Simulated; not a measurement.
Reactions of C$_{3}$H$_{6}$OSi, SMILES `[SiH3]OC1=CC1`.

Calculated with an electronic-structure code (gas phase, PBE0-D4/def2-TZVP geometries, no zero-point term in ΔE). CBS: MP2 limit from def2 TZ/QZ plus the TZ coupled-cluster correction, frozen cores. This one scheme is used for every species. Double bonds are as drawn, so ΔE can hold a change between cis and trans. Elements past krypton have def2 core potentials. For Se, Sn outer-core shells are correlated without core-valence functions, which leaves a few kJ/mol of doubt a bond. Scalar relativity is left out up to krypton. One conformer a species, not always the lowest.

Problem. Order these by ΔE at CCSD(T)/CBS, lowest first. (Best estimate.)
A. `[SiH3]OC1=CC1` + `[CH3][SnH3]` → `[SnH3][CH2]C1=CC1` + `O[SiH3]`
B. `[SiH3]OC1=CC1` + `[OH][AlH][CH2]F` → `F[CH2][AlH][O][SiH3]` + `OC1=CC1`
C. `[SiH3]OC1=CC1` + `F/C=C\S` → `F/C=C(\[SiH3])S` + `OC1=CC1`
D. `[SiH3]OC1=CC1` + H₂ → `C1=CC1` + `O[SiH3]`
E. `[SiH3]OC1=CC1` + `[CH3][Al]([F])[SH]` → `[CH3][Al]([F])[S][SiH3]` + `OC1=CC1`
F. `[SiH3]OC1=CC1` + `NB[SeH]` → `[SiH3]NB[SeH]` + `OC1=CC1`
G. `[SiH3]OC1=CC1` + `CS[Si]O` → `CS[Si]O[SiH3]` + `OC1=CC1`

Solution. D (-88.2 kJ/mol), A (-52.8 kJ/mol), B (-23.6 kJ/mol), G (-8.8 kJ/mol), E (+21.8 kJ/mol), F (+39.6 kJ/mol), C (+87.9 kJ/mol).

Largest T1 diagnostic: 0.014, for `CS[Si]O[SiH3]`.

Wall-clock times of runs on species here: PBE0-D4/def2-TZVP vibrational analysis (10 runs), 0.15 s to 2.1 min each. They ran on 2 to 4 threads of various AMD EPYC, Arm Neoverse and Intel Xeon processors (where recorded). Some shared hosts; development build.
